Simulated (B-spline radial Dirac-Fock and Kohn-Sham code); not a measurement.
**Conversion-electron coefficients: Cm, 32.5 keV**

Z = 96 (curium), transition energy 32.5 keV. These are calculated numbers from a radial B-spline solver; the model is a Dirac-Hartree-Slater potential of the neutral atom with a Latter tail (no hole, which puts coefficients of high multipoles low close above an edge), finite nucleus with surface currents. The K shell is not open to conversion at this energy. Subshells that would emit electrons below 1 keV are left out.

```csv
subshell,electron energy (keV),E3,M1,M2,M3,M4
L1,7.97,1170,127,7790,136000,1.11e+06
L2,8.85,97400,16.1,378,4130,30100
L3,13.53,87400,0.680,4110,1.16e+06,5.77e+07
M1,26.16,766,30.8,2280,71200,1.63e+06
M2,26.56,39600,4.32,151,3810,82800
M3,27.66,30900,0.181,1230,399000,2.99e+07
M4,28.28,4030,0.0241,23.8,4900,380000
M5,28.49,7030,0.0121,0.952,9680,7.17e+06
total,,300000,192,17400,1.98e+06,1.14e+08
```

**Question.** For a pure M3 transition, what fraction of decays emits a photon?

**Answer.** 1/(1 + α) = 5.06e-07 with the total α = 1.98e+06; the total includes the outer subshells that are not listed.
